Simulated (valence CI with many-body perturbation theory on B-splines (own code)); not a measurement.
Fl XLII: E2, M1 decay

Level of theory: relativistic CI+MBPT: five valence electrons over a frozen Dirac-Fock core [Xe] 4f14, radial functions for each j: 7 s, 7 p, 8 d, 6 f, 4 g, 1 h, with the one-electron correlation potential Σ1, the two-electron term Σ2, the three-electron term Σ3, Breit, model QED; selected CI, second order for the rest (own B-spline code, finite nucleus).

The last digits are not significant, and no measured levels were compared; by estimate large intervals hold to a few tenths of a per cent, small ones and those within an open d or f shell to about a per cent. The list stops below the first excitations out of the core. Only levels of the ground parity were solved; by the run's estimate the other parity begins above the list, which can be wrong where configurations are misplaced. The start configuration was taken from a lighter ion of the sequence.

Lines 1 to 50 of 118 in falling wavelength, among levels below 1102400 cm⁻¹, chosen from the decays that carry over 1 % of a level's rate. Wavelengths and rates use the calculated energies. Electric multipoles are in the length gauge, E1 and E2 with the static RPA response of the core. Weak lines are less certain than strong ones. Lines between different terms over intervals too small for the method are left out, as are lines whose strength nearly cancels. The highest levels of a list are the least certain. Branching is blank where the lifetime is uncertain.

Levels are named by their leading jj configuration (3d3/2^4 stands for four electrons in 3d with j = 3/2), which in mixed levels can hold well under half, so a name can repeat and another be missing. Letters in brackets count levels of one name in rising energy.

```csv
λ vac (nm),Upper,Lower,Type,A (s⁻¹),Branch %
1271,(5d3/2^3 5d5/2^2) J=11/2,(5d3/2^3 5d5/2^2) J=7/2 [a],E2,4.99e-07,
498.9,(5d3/2^3 5d5/2^2) J=9/2,(5d3/2^3 5d5/2^2) J=7/2 [a],M1,6.42e+01,3.9
271.4,(5d3/2^3 5d5/2^2) J=1/2,(5d3/2^3 5d5/2^2) J=3/2 [a],M1,8.28e+02,16.0
166.0,(5d3/2^3 5d5/2^2) J=5/2 [b],(5d3/2^3 5d5/2^2) J=5/2 [a],M1,1.17e+03,6.6
117.4,(5d3/2^3 5d5/2^2) J=3/2 [b],(5d3/2^3 5d5/2^2) J=3/2 [a],M1,8.95e+02,1.5
83.25,(5d3/2^3 5d5/2^2) J=3/2 [b],(5d3/2^3 5d5/2^2) J=5/2 [a],M1,6.26e+02,1.0
41.23,(5d3/2 5d5/2^4) J=3/2,(5d3/2^2 5d5/2^3) J=5/2 [d],M1,2.51e+04,1.2
37.30,(5d3/2^2 5d5/2^3) J=1/2 [a],(5d3/2^3 5d5/2^2) J=3/2 [b],M1,9.53e+04,7.3
36.40,(5d3/2^2 5d5/2^3) J=3/2 [a],(5d3/2^3 5d5/2^2) J=3/2 [b],M1,4.86e+04,2.9
36.17,(5d3/2^2 5d5/2^3) J=5/2 [b],(5d3/2^3 5d5/2^2) J=3/2 [b],M1,4.68e+04,4.9
34.07,(5d3/2 5d5/2^4) J=11/2,(5d3/2^2 5d5/2^3) J=9/2 [c],M1,1.82e+04,1.4
33.14,(5d3/2^2 5d5/2^3) J=5/2 [c],(5d3/2^3 5d5/2^2) J=3/2 [b],M1,2.56e+05,22.3
32.47,(5d3/2^2 5d5/2^3) J=9/2 [a],(5d3/2^3 5d5/2^2) J=7/2 [b],M1,9.79e+04,14.0
32.22,(5d3/2^2 5d5/2^3) J=7/2 [a],(5d3/2^3 5d5/2^2) J=5/2 [b],M1,1.69e+05,16.2
32.19,(5d3/2^2 5d5/2^3) J=5/2 [a],(5d3/2^3 5d5/2^2) J=3/2 [a],M1,5.32e+04,3.0
31.75,(5d3/2^2 5d5/2^3) J=5/2 [a],(5d3/2^3 5d5/2^2) J=7/2 [a],M1,1.06e+05,6.0
31.60,(5d3/2^2 5d5/2^3) J=1/2 [a],(5d3/2^3 5d5/2^2) J=1/2,M1,3.20e+05,24.4
31.58,(5d3/2 5d5/2^4) J=3/2,(5d3/2^2 5d5/2^3) J=1/2 [b],M1,5.51e+04,2.5
31.40,(5d3/2^2 5d5/2^3) J=1/2 [b],(5d3/2^3 5d5/2^2) J=3/2 [b],M1,3.77e+04,4.8
31.38,(5d3/2^3 5d5/2^2) J=5/2 [a],(5d3/2^4 5d5/2) J=5/2,M1,9.52e+05,100.0
31.25,(5d3/2^2 5d5/2^3) J=7/2 [a],(5d3/2^3 5d5/2^2) J=9/2,M1,2.32e+05,22.2
30.96,(5d3/2^2 5d5/2^3) J=3/2 [a],(5d3/2^3 5d5/2^2) J=1/2,M1,9.01e+04,5.4
30.76,(5d3/2^2 5d5/2^3) J=11/2,(5d3/2^3 5d5/2^2) J=9/2,M1,1.02e+05,14.6
30.71,(5d3/2^2 5d5/2^3) J=5/2 [b],(5d3/2^3 5d5/2^2) J=7/2 [b],M1,1.05e+05,10.9
30.49,(5d3/2 5d5/2^4) J=7/2,(5d3/2^2 5d5/2^3) J=5/2 [c],M1,1.81e+05,10.2
30.45,(5d3/2^2 5d5/2^3) J=9/2 [a],(5d3/2^3 5d5/2^2) J=9/2,M1,9.64e+03,1.4
30.43,(5d3/2 5d5/2^4) J=5/2 [a],(5d3/2^2 5d5/2^3) J=3/2 [a],M1,2.05e+05,8.1
30.30,(5d3/2 5d5/2^4) J=9/2,(5d3/2^2 5d5/2^3) J=7/2 [c],M1,1.35e+05,10.7
29.99,(5d3/2 5d5/2^4) J=3/2,(5d3/2^2 5d5/2^3) J=5/2 [c],M1,1.89e+05,8.7
29.89,(5d3/2^2 5d5/2^3) J=3/2 [a],(5d3/2^3 5d5/2^2) J=5/2 [b],M1,2.84e+05,17.2
29.80,(5d3/2 5d5/2^4) J=7/2,(5d3/2^2 5d5/2^3) J=9/2 [b],M1,1.56e+05,8.8
29.73,(5d3/2^2 5d5/2^3) J=5/2 [b],(5d3/2^3 5d5/2^2) J=5/2 [b],M1,3.36e+05,35.1
29.65,(5d3/2^2 5d5/2^3) J=11/2,(5d3/2^3 5d5/2^2) J=11/2,M1,5.96e+05,85.2
29.41,(5d3/2^2 5d5/2^3) J=7/2 [a],(5d3/2^3 5d5/2^2) J=7/2 [a],M1,3.77e+05,36.0
29.37,(5d3/2^2 5d5/2^3) J=9/2 [a],(5d3/2^3 5d5/2^2) J=11/2,M1,2.29e+05,32.7
29.31,(5d3/2 5d5/2^4) J=5/2 [b],(5d3/2^2 5d5/2^3) J=7/2 [c],M1,9.60e+04,7.1
29.14,(5d3/2^2 5d5/2^3) J=9/2 [b],(5d3/2^3 5d5/2^2) J=7/2 [b],M1,9.78e+04,9.4
29.09,(5d3/2 5d5/2^4) J=11/2,(5d3/2^2 5d5/2^3) J=9/2 [b],M1,1.35e+05,10.0
28.94,(5d3/2^2 5d5/2^3) J=5/2 [a],(5d3/2^3 5d5/2^2) J=5/2 [a],M1,1.61e+06,90.6
28.74,(5d3/2^2 5d5/2^3) J=7/2 [b],(5d3/2^3 5d5/2^2) J=7/2 [b],M1,1.14e+05,33.7
28.70,(5d3/2^2 5d5/2^3) J=9/2 [a],(5d3/2^3 5d5/2^2) J=7/2 [a],M1,3.59e+05,51.3
28.63,(5d3/2^3 5d5/2^2) J=7/2 [a],(5d3/2^4 5d5/2) J=5/2,M1,4.28e+05,99.5
28.55,(5d3/2^2 5d5/2^3) J=3/2 [b],(5d3/2^3 5d5/2^2) J=1/2,M1,5.32e+04,11.9
28.50,(5d3/2^2 5d5/2^3) J=5/2 [c],(5d3/2^3 5d5/2^2) J=7/2 [b],M1,3.35e+05,29.2
28.34,(5d3/2 5d5/2^4) J=5/2 [a],(5d3/2^2 5d5/2^3) J=7/2 [a],M1,4.11e+05,16.2
28.31,(5d3/2 5d5/2^4) J=7/2,(5d3/2^2 5d5/2^3) J=5/2 [b],M1,2.79e+05,15.8
28.31,(5d3/2 5d5/2^4) J=9/2,(5d3/2^2 5d5/2^3) J=7/2 [b],M1,1.64e+05,13.0
28.31,(5d3/2^2 5d5/2^3) J=1/2 [a],(5d3/2^3 5d5/2^2) J=3/2 [a],M1,8.92e+05,68.2
28.28,(5d3/2^3 5d5/2^2) J=3/2 [a],(5d3/2^4 5d5/2) J=5/2,M1,8.69e+05,100.0
28.22,(5d3/2^2 5d5/2^3) J=13/2,(5d3/2^3 5d5/2^2) J=11/2,M1,1.37e+05,98.6
```

Run time: the calculation behind this took 5.2 min of wall time on one thread of Arm Neoverse V1. The host was shared, so the time is rough.
